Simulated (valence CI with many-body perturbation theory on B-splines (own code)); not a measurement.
# Basis-set convergence for Lv85+

Calculated by valence CI with perturbative core correlation (CI+MBPT): three valence electrons over a frozen Dirac-Fock core [Ar] 3d10, a basis of 9 s, 9 p, 8 d, 6 f, 3 g, 1 h functions for each j, with the one-electron correlation potential Σ1, the two-electron term Σ2, the three-electron term Σ3, Breit, model QED; selected CI, second order for the rest, scaled by the run's own slope (own B-spline code, finite nucleus).

No measured spectrum was set against this ion. As an estimate, large intervals hold to a few tenths of a per cent, small ones and those within an open d or f shell to about a per cent. The start configuration was taken from a lighter ion of the sequence.

The reference run has the lowest level (4s^2 4p1/2) J=1/2 and an ionisation energy of 8659.04 eV. Its largest variational space holds 9402 state functions.

Levels are named by their leading jj configuration (3d3/2^4 stands for four electrons in 3d with j = 3/2), which in mixed levels can hold well under half, so a name can repeat and another be missing. Letters in brackets count levels of one name in rising energy.

Changed runs:
A. basis 6 s, 6 p, 5 d, 3 f, 1 g
B. basis 5 s, 5 p, 4 d, 2 f

Excitation energies of the reference run in cm⁻¹, and shifts in cm⁻¹:

```tsv
Level	Reference	A	B
(4s 4p1/2^2) J=1/2	1771980	+16	+113
(4s^2 4p3/2) J=3/2	9641080	-80	-325
(4s 4p1/2 4p3/2) J=3/2 [a]	11184900	-228	-918
(4s 4p1/2 4p3/2) J=5/2	11322700	-38	-285
(4s 4p1/2 4p3/2) J=3/2 [b]	11484600	+5.6	-13
(4s 4p1/2 4p3/2) J=1/2	11510400	-0.6	+3.5
(4s^2 4d3/2) J=3/2	12262800	+27	+583
(4p1/2^2 4p3/2) J=3/2	13253400	-67	-236
(4s 4p1/2 4d3/2) J=3/2 [a]	13673100	-259	-702
(4s 4p1/2 4d3/2) J=5/2	13811500	-75	-7.8
(4s^2 4d5/2) J=5/2	13894300	-49	+281
(4s 4p1/2 4d3/2) J=1/2	14007800	+18	+646
Ionisation energy (eV)	8659.04	-0.047	-0.15
```

Run times: 3 timed runs behind this took 24 to 36 s of wall time each, on one thread of Arm Neoverse V1. The hosts were shared with other jobs.
